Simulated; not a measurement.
Species: H₆N₂Si₂, SMILES `N/[SiH]=N/[SiH3]` (charge 0, multiplicity 1).

Q: Give a relaxed geometry from PBE-D3(BJ)/def2-TZVP.

A: the end point of this relaxation (outside a Z-matrix the atoms follow the SMILES, hydrogens last).
Cartesian coordinates (Å) in one orientation:
```xyz
10

N      1.861    -1.281    -0.872
Si     0.842    -0.635     0.311
N     -0.389     0.308    -0.026
Si    -1.689     1.205     0.613
H      2.648    -1.883    -0.652
H      1.739    -1.101    -1.863
H      1.341    -1.123     1.629
H     -1.560     2.653     0.240
H     -2.990     0.711     0.055
H     -1.803     1.146     2.112
```
